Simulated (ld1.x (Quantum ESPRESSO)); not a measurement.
# Transferability test, TM potential for Ag (Z = 47)

ld1.x (Quantum ESPRESSO) 7.5 input, shortened:

```
&input
   title='Ag', zed=47., rel=2, dft='PBE', iswitch=3,
   config='[Kr] 4d9 5s2 5p0', rel_dist='average'
 /
 &inputp
   pseudotype=2, tm=.true., lloc=1,
   nlcc=.false.
 /
3
5S  1  0   2.00   0.00  1.95  1.95  0.0
4D  3  2   9.00   0.00  1.45  1.45  0.0
5P  2  1   0.00   0.00  2.35  2.35  0.0
 &test
   configts(1)='4d9 5s2 5p0'
 /
```

Open shells are filled in proportion to 2j + 1 (rel_dist='average').

Energies are relative to the spin-unpolarised reference configuration 4d9 5s2 5p0; without spin polarisation the order of configurations can differ from experiment. The p channel is local and has no spin–orbit splitting in the pseudo-atom.

```tsv
valence configuration	charge	ΔE all-electron (eV)	error AE − PS (meV)
4d10 5s1 5p0	0	-4.078	-144
4d10 5s0 5p0	+1	3.681	-192
4d9 5s0 5p0	+2	25.796	+33
4d9 5s1 5p0	+1	9.076	+16
4d10 5s0.5 5p0	+0.5	-1.061	-175
4d9 5s1 5p1	0	4.489	-1.4
4d7 5s0 5p0	+4	113.697	-919
```

Levels in the configuration 4d10 5s1 5p0:

```csv
level,all-electron (eV),pseudo (eV)
4d j=3/2,-7.782,-7.544
4d j=5/2,-7.225,-6.997
5s j=1/2,-4.406,-4.473
```

These tests converged, but a pseudo level misses the all-electron one widely, so the file describes the atom poorly there or has found another state: 4d7 5s0 5p0: empty 5s by 6.2 eV (a node warning on the way).

Cost: the run behind this took 2.2 s (wall time) on one thread (processor not recorded).
